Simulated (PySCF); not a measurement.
diethyl ether (C4H10O), SMILES CCOCC.

Coordinates come from a PBE0-D3(BJ)/def2-SVP optimisation. One conformer was computed; it need not be the lowest.

Two levels are set side by side: PBE/def2-TZVP (PySCF) and r2SCAN/def2-TZVP (PySCF). Same geometry, gas phase. Differences are taken from unrounded values.

```csv
quantity,r2SCAN
orbital gap (eV),7.29
highest occupied level (eV),-6.03
lowest empty level (eV),1.26
dipole moment (D),1.07
mean polarisability (bohr³),56.7
```

**Question.** What does PBE give, and how far is it from r2SCAN? (Estimate from the structure and the level; the computed values follow.)

**Answer.** 
```csv
quantity,PBE,PBE minus r2SCAN
orbital gap (eV),6.25,-1.04
highest occupied level (eV),-5.73,0.31
lowest empty level (eV),0.52,-0.74
dipole moment (D),1.02,-0.04
mean polarisability (bohr³),58.2,1.5
```

Rough cost on one machine, each run with all the roots and properties that it gave: r2SCAN against PBE about 4 times.
